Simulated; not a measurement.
System: rhodium atom, Rh, charge 0, multiplicity 4.

Total electronic energies in hartree. Correlated levels leave the core frozen; radicals and triplets are spin-unrestricted; no spin-orbit term is included. Frozen are the shells of the preceding noble gas and the d and f shells that filled before the atom's block. Elements after Kr use the def2 effective core potentials (scalar-relativistic). STO-3G rows are all-electron and non-relativistic. CBS(X,Y): correlation extrapolated as X^-3; Hartree-Fock from the larger set. The bracket is a focal-point correction in the basis named.

| level | program | energy (Eh) |
|---|---|---|
| HF/def2-QZVPPD | unnamed code | [?] |
| SVWN5/def2-TZVPD | unnamed code | -110.26361 |
| PBE0/STO-3G | unnamed code | -4641.23766 |
| PBE0/def2-SVP | unnamed code | -110.44996 |
| PBE0/def2-TZVP | unnamed code | -110.47904 |
| PBE0/def2-TZVPD | unnamed code | -110.47904 |
| r2SCANh/def2-TZVPD | unnamed code | -110.50856 |
| LC-wPBE/def2-TZVPD | unnamed code | -110.49867 |
| wB97X/def2-TZVPD | unnamed code | -110.47722 |
| RPA@PBE/def2-QZVPP | unnamed code | -110.13823 |
| MP2/def2-SVPD | unnamed code | -109.86262 |
| RI-MP2/CBS(def2-TZVPPD,def2-QZVPPD) | unnamed code | -110.0262 |
| SCS-MP2/def2-SVP | unnamed code | [?] |
| SCS-MP2/def2-TZVPP | unnamed code | -109.95422 |
| SCS-MP2/def2-TZVPPD | unnamed code | -109.95422 |
| CCSD(T)/STO-3G | unnamed code | -4639.77446 |
| CCSD(T)/def2-SVP | unnamed code | -109.86910 |
| CCSD(T)/def2-SVPD | unnamed code | [?] |
| CCSD(T)/def2-TZVPPD | unnamed code | -109.99101 |
| CCSD(T)/def2-QZVPP | unnamed code | -110.01401 |
| RI-MP2/CBS(def2-TZVPP,def2-QZVPP)+[CCSD(T)-MP2]/def2-SVP | unnamed code | -110.0341 |
| RI-MP2/CBS(def2-TZVPPD,def2-QZVPPD)+[CCSD(T)-MP2]/def2-TZVPPD | unnamed code | -110.0298 |
| CCSD(T)/CBS(def2-TZVPPD,def2-QZVPPD) | unnamed code | -110.0299 |

Complete the blanks.


- HF/def2-QZVPPD, energy (Eh): -109.74649
- SCS-MP2/def2-SVP, energy (Eh): -109.83900
- CCSD(T)/def2-SVPD, energy (Eh): -109.87068

The program is a first-principles code.
